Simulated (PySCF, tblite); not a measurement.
Isomers of C4H11NSSi2, one GFN2-xTB conformer each. Single-point energies are computed at PBE0/pcSseg-1 (PySCF, gas phase, no added dispersion term), electronic only.

```csv
SMILES,GFN2-xTB relative energy (kcal/mol)
C#C[Si@@H](CC)S[SiH2]N,0.0
CSC1=C[Si@@H](N)[Si@@H]1C,36.5
[H]/N=C/C(=C/[SiH2][SiH3])SC,46.2
```

Conformers: `[CH:1]#[C:2][Si@@H:3]([CH2:4][CH3:5])[S:6][SiH2:7][NH2:8]` with C2–Si3–C4–C5 -60°, C2–Si3–S6–Si7 59°, Si3–S6–Si7–N8 62°, S6–Si7–N8–H -177° and 44°; `[CH3:1][S:2][C:3]1=[CH:4][Si@@H:5]([NH2:6])[Si@@H:7]1[CH3:8]` with C1–S2–C3–C4 179°, C4–Si5–N6–H -87° and 50°; `[H]/[N:5]=[CH:4]/[C:3]([S:2][CH3:1])=[CH:6]/[SiH2:7][SiH3:8]` with C1–S2–C3–C4 -73°, S2–C3–C4–N5 174°, C3–C6–Si7–Si8 76°.

**Question.** What does PBE0/pcSseg-1 give for the same structures?

**Answer.** 
```tsv
SMILES	PBE0/pcSseg-1 E (Eh)	PBE0/pcSseg-1 (kcal/mol)	GFN2-xTB (kcal/mol)	point group
C#C[Si@@H](CC)S[SiH2]N	-1190.29755	0.0	0.0	C1
CSC1=C[Si@@H](N)[Si@@H]1C	-1190.27930	11.5	36.5	C1
[H]/N=C/C(=C/[SiH2][SiH3])SC	-1190.21291	53.1	46.2	C1
```

Both levels put the same isomer lowest; measured from each level's own lowest isomer, the values differ by up to 25.0 kcal/mol (CSC1=C[Si@@H](N)[Si@@H]1C: 36.5 against 11.5). As drawn, the lowest has a C≡C bond, which the highest lacks; the highest has a C=N bond, an Si–Si bond and a C=C bond outside aromatic rings, which the lowest lacks.

**Question.** Which frontier levels, dipoles and rotational constants go with these structures?

**Answer.** 
| SMILES | HOMO (eV, PBE0/pcSseg-1) | LUMO (eV) | dipole (D) | A, B, C (MHz) |
| --- | --- | --- | --- | --- |
| C#C[Si@@H](CC)S[SiH2]N | -7.26 | -0.21 | 1.78 | 1796, 685.6, 587.6 |
| CSC1=C[Si@@H](N)[Si@@H]1C | -6.13 | -0.33 | 1.16 | 1857, 778.0, 608.7 |
| [H]/N=C/C(=C/[SiH2][SiH3])SC | -6.81 | -1.92 | 2.16 | 1570, 701.9, 584.4 |

**Question.** What happens when harmonic zero-point energies from GFN2-xTB frequencies are added?

**Answer.** 
```csv
SMILES,ZPE (kcal/mol),electronic (kcal/mol),with ZPE (kcal/mol)
C#C[Si@@H](CC)S[SiH2]N,85.8,0.0,0.0
CSC1=C[Si@@H](N)[Si@@H]1C,86.7,11.5,12.4
[H]/N=C/C(=C/[SiH2][SiH3])SC,81.5,53.1,48.8
```

The zero-point energies span 5.2 kcal/mol. The order is unchanged.

Wall-clock times with 19 atoms in the input: PBE0/pcSseg-1 NMR shielding in PySCF (3 runs), 60 s to 2.7 min each. They ran on one thread of Arm Neoverse N1 or Intel Xeon at 2.5 GHz. Each time covers all that its run computed. The hosts were shared with other jobs, which can slow a run.
